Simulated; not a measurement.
**Worked example: the barrier**

An elementary step of CH4AlClO2, singlet (CH₄AlClO₂ ([CH3][O][Al]([OH])[Cl]) → CH₂AlClO ([Cl][Al]1[CH2][O]1) + H₂O (still joined by a long Al–O bond); bonds formed: Al1–C4, O2–H5; bonds broken: C4–H5; bonds weakened to dative contacts: Al1–O2). “Start” is the structure reached by relaxing down from the saddle towards the reactants; PBE0-D4/def2-TZVP structures. The saddle:

```
9
angstrom
Al -0.3045 -0.7037 0.6264
O -0.6212 1.1013 0.9682
O 1.2229 -0.8865 -0.0980
C 0.4295 -0.1391 -1.1069
H -0.3472 0.9950 -0.1069
Cl -1.5399 -1.9910 1.6824
H -0.0139 1.6524 1.4747
H 0.1865 -0.7612 -1.9721
H 0.9876 0.7327 -1.4677
```

Computed with an electronic-structure code (basis: def2-TZVPP and def2-QZVPP); correlated methods freeze the cores.

Energies in eV:

| quantity | saddle | start |
| --- | --- | --- |
| Hartree–Fock, triple zeta (X = 3) | -24258.64682 | -24262.53675 |
| Hartree–Fock, quadruple zeta (X = 4) | -24259.44265 | -24263.34365 |
| MP2 correlation, X = 3 | -25.54808 | -24.76254 |
| MP2 correlation, X = 4 | -27.63775 | -26.84166 |
| CCSD(T) correlation, X = 3 | -27.37406 | -26.61686 |

(1) Work out the barrier at the basis limit: extrapolate Hartree–Fock as E(X) = E∞ + A exp(−7.88 √X) and the MP2 correlation as E(X) = E∞ + B X^−2.97 (the exponents that Neese and Valeev fitted for def2-TZVPP and QZVPP), then add CCSD(T) − MP2 in triple zeta.

No T1 diagnostic of these runs exceeds 0.014.

Answers

(1) Each step is linear, so take the differences first (saddle − start): Hartree–Fock 3.88993 (X = 3) and 3.90100 (X = 4); MP2 correlation -0.78554 and -0.79609; CCSD(T) correlation -0.75720.
Two points give E∞ = E(4) + w [E(4) − E(3)], with w = 1/(exp(7.88 (2 − √3)) − 1) = 0.1377 for Hartree–Fock and w = 1/((4/3)^2.97 − 1) = 0.7407 for the correlation.
Hartree–Fock: 3.90100 + 0.1377 × 0.01107 = 3.9025 eV.
MP2 correlation: -0.79609 + 0.7407 × (-0.01055) = -0.8039 eV.
CCSD(T) − MP2: -0.75720 − (-0.78554) = 0.0283 eV.
Sum: 3.9025 + (-0.8039) + 0.0283 = 3.1269 eV, or 72.11 kcal/mol. Plain CCSD(T) in triple zeta gives 3.1327 eV, so the larger basis shifts the result by -0.0058 eV.

Labels in which every atom is bracketed show which atoms are joined, not bond orders.

For scale, one of the runs: CCSD(T)/def2-TZVPP, 233 basis functions, launched by `dft run in.yaml --threads 4 --pin off --events-out ev --progress --plain --max-ram 9574MiB`. Hardware: 4 CPU threads of an Intel Xeon, shared host. Wall time 2.5 min; peak host memory 4.1 GiB.
